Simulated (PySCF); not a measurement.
CH5B, singlet, at a GFN2-xTB geometry; M062X/def2-SVPD, IEF-PCM(acetonitrile) run with PySCF.

The PySCF input:
```python
from pyscf import gto, scf, dft, solvent

mol = gto.Mole()
mol.atom = '''
    B    -0.440757   -0.755695    0.112509
    H    -0.014834   -1.588022    0.815879
    H    -1.483554   -0.911614   -0.394613
    C     0.350601    0.576738   -0.103119
    H     0.026766    1.269753    0.677047
    H     0.143879    1.069642   -1.050215
    H     1.427924    0.478285    0.008070
'''
mol.basis = 'def2-svpd'
mol.charge = 0
mol.spin = 0
mol.verbose = 4
mol.build()

mf = dft.RKS(mol)
mf.xc = 'm062x'
mf = mf.PCM()
mf.with_solvent.method = 'IEF-PCM'
mf.with_solvent.eps = 35.688
mf.kernel()
mf.analyze()
```

It wrote (shortened):

```
PySCF version 2.14.0

[INPUT] verbose = 4
[INPUT] num. atoms = 7
[INPUT] num. electrons = 16
[INPUT] charge = 0
[INPUT] spin (= nelec alpha-beta = 2S) = 0
[INPUT] symmetry False subgroup None
[INPUT] Mole.unit = angstrom
[INPUT] Symbol           X                Y                Z      unit          X                Y                Z       unit  Magmom
[INPUT]  1 B     -0.440757000000  -0.755695000000   0.112509000000 AA   -0.832910017485  -1.428056583703   0.212611196549 Bohr   0.0
[INPUT]  2 H     -0.014834000000  -1.588022000000   0.815879000000 AA   -0.028032197332  -3.000926659784   1.541787860784 Bohr   0.0
[INPUT]  3 H     -1.483554000000  -0.911614000000  -0.394613000000 AA   -2.803510751003  -1.722700791319  -0.745710495193 Bohr   0.0
[INPUT]  4 C      0.350601000000   0.576738000000  -0.103119000000 AA    0.662539868999   1.089876865629  -0.194866668239 Bohr   0.0
[INPUT]  5 H      0.026766000000   1.269753000000   0.677047000000 AA    0.050580409450   2.399485415845   1.279433403458 Bohr   0.0
[INPUT]  6 H      0.143879000000   1.069642000000  -1.050215000000 AA    0.271891905076   2.021330431332  -1.984618721910 Bohr   0.0
[INPUT]  7 H      1.427924000000   0.478285000000   0.008070000000 AA    2.698385286693   0.903827659488   0.015250089825 Bohr   0.0

nuclear repulsion = 31.9354718408666
number of shells = 36
number of NR pGTOs = 110
number of NR cGTOs = 80
basis = def2-svpd
ecp = {}

******** <class 'pyscf.solvent._attach_solvent.PCMRKS'> ********
method = PCMRKS
initial guess = minao
damping factor = 0
level_shift factor = 0
DIIS = <class 'pyscf.scf.diis.CDIIS'>
diis_start_cycle = 1
diis_space = 8
diis_damp = 0
SCF conv_tol = 1e-09
SCF conv_tol_grad = None
SCF max_cycles = 50
direct_scf = True
direct_scf_tol = 1e-13
XC library pyscf.dft.libxc version 7.1.2
    S. Lehtola, C. Steigemann, M. J. T. Oliveira, and M. A. L. Marques,  SoftwareX 7, 1–5 (2018)
XC functionals = m062x
    Y. Zhao and D. G. Truhlar,  Theor. Chem. Acc. 120, 215 (2008)
    Y. Zhao and D. G. Truhlar,  Theor. Chem. Acc. 120, 215 (2008)
radial grids:
    Treutler-Ahlrichs [JCP 102, 346 (1995); DOI:10.1063/1.469408] (M4) radial grids

becke partition: Becke, JCP 88, 2547 (1988); DOI:10.1063/1.454033
pruning grids: <function nwchem_prune>
grids dens level: 3
symmetrized grids: False
atomic radii adjust function: <function treutler_atomic_radii_adjust>
small_rho_cutoff = 0
******** <class 'pyscf.solvent.pcm.PCM'> (In testing) ********

WARN: PCM is an experimental feature. It is still in testing.
Features and APIs may be changed in the future.

lebedev_order = 29 (302 grids per sphere)
eps = 35.688
frozen = False
Set gradient conv threshold to 3.16228e-05
Initial guess from minao.
tot grids = 77208
PCM E_diel = -0.000244992045346648
Solvent Energy = -0.000244992045346648
init E= -65.779828156016
  HOMO = -0.359620850160969  LUMO = -0.0812844292639339  gap/eV = 7.57392
PCM E_diel = -0.00140358487739999
Solvent Energy = -0.00140358487739999
cycle= 1 E= -65.833491666798  delta_E= -0.0537  |g|= 0.218  |ddm|= 2.63
  HOMO = -0.35883549180423  LUMO = 0.00137904178793535  gap/eV = 9.80194
PCM E_diel = -0.00112601368263932
Solvent Energy = -0.00112601368263932
cycle= 2 E= -65.8412627470661  delta_E= -0.00777  |g|= 0.15  |ddm|= 0.484
  HOMO = -0.383066791925232  LUMO = -0.00710860246145328  gap/eV = 10.23034
PCM E_diel = -0.00112405653065481
Solvent Energy = -0.00112405653065481
cycle= 3 E= -65.8470593386227  delta_E= -0.0058  |g|= 0.0204  |ddm|= 0.188
  HOMO = -0.383336301597958  LUMO = -0.00711959150788521  gap/eV = 10.23738
PCM E_diel = -0.00112376629138941
Solvent Energy = -0.00112376629138941
cycle= 4 E= -65.8471827283597  delta_E= -0.000123  |g|= 0.00216  |ddm|= 0.0373
  HOMO = -0.382800351785341  LUMO = -0.00652524547504241  gap/eV = 10.23897
PCM E_diel = -0.00112362143912183
Solvent Energy = -0.00112362143912183
cycle= 5 E= -65.8471844032496  delta_E= -1.67e-06  |g|= 0.00056  |ddm|= 0.00574
  HOMO = -0.382886336932853  LUMO = -0.00667864991540412  gap/eV = 10.23713
PCM E_diel = -0.00112328858595066
Solvent Energy = -0.00112328858595066
cycle= 6 E= -65.8471845273202  delta_E= -1.24e-07  |g|= 7.25e-05  |ddm|= 0.00109
  HOMO = -0.382877294089215  LUMO = -0.00666181573396063  gap/eV = 10.23734
PCM E_diel = -0.00112339592623447
Solvent Energy = -0.00112339592623447
cycle= 7 E= -65.8471845307823  delta_E= -3.46e-09  |g|= 1.6e-05  |ddm|= 0.000239
  HOMO = -0.382879909806318  LUMO = -0.00666450348672143  gap/eV = 10.23734
PCM E_diel = -0.00112339350857057
Solvent Energy = -0.00112339350857057
cycle= 8 E= -65.8471845309515  delta_E= -1.69e-10  |g|= 2.68e-06  |ddm|= 6.9e-05
  HOMO = -0.382879733787461  LUMO = -0.00666437743649695  gap/eV = 10.23734
PCM E_diel = -0.00112339859550205
Solvent Energy = -0.00112339859550205
Extra cycle  E= -65.8471845309561  delta_E= -4.56e-12  |g|= 9.74e-07  |ddm|= 9.3e-06
converged SCF energy = -65.8471845309561
**** SCF Summaries ****
Total Energy =                         -65.847184530956085
Nuclear Repulsion Energy =              31.935471840866551
One-electron Energy =                 -149.827239509313785
Two-electron Energy =                   52.045706536086641
Two-electron Coulomb Energy =           63.326152252802352
DFT Exchange-Correlation Energy =      -11.280445716715713
HOMO-LUMO gap [eV] =                    10.237341288317953
**** MO energy ****
MO #1   energy= -10.5203667174126  occ= 2
MO #2   energy= -7.05816528123122  occ= 2
MO #3   energy= -0.779615426702231 occ= 2
MO #4   energy= -0.555038103202119 occ= 2
MO #5   energy= -0.476227658656593 occ= 2
MO #6   energy= -0.457463922126396 occ= 2
MO #7   energy= -0.391208976112877 occ= 2
MO #8   energy= -0.382879733787461 occ= 2
MO #9   energy= -0.00666437743649695 occ= 0
MO #10  energy= 0.0343878925420285 occ= 0
MO #11  energy= 0.0715253463221006 occ= 0
MO #12  energy= 0.122543463282038  occ= 0
MO #13  energy= 0.127442166404848  occ= 0
MO #14  energy= 0.139048141526094  occ= 0
MO #15  energy= 0.145523301965105  occ= 0
MO #16  energy= 0.154598195704989  occ= 0
 ** Mulliken pop on meta-lowdin orthogonal AOs  **
 ** Mulliken pop  **
 ** Mulliken atomic charges  **
charge of    0B =      0.09278
charge of    1H =     -0.01589
charge of    2H =     -0.01589
charge of    3C =     -0.42874
charge of    4H =      0.14203
charge of    5H =      0.11284
charge of    6H =      0.11287
Dipole moment(X, Y, Z, Debye):  0.28837,  0.62483, -0.00047
```
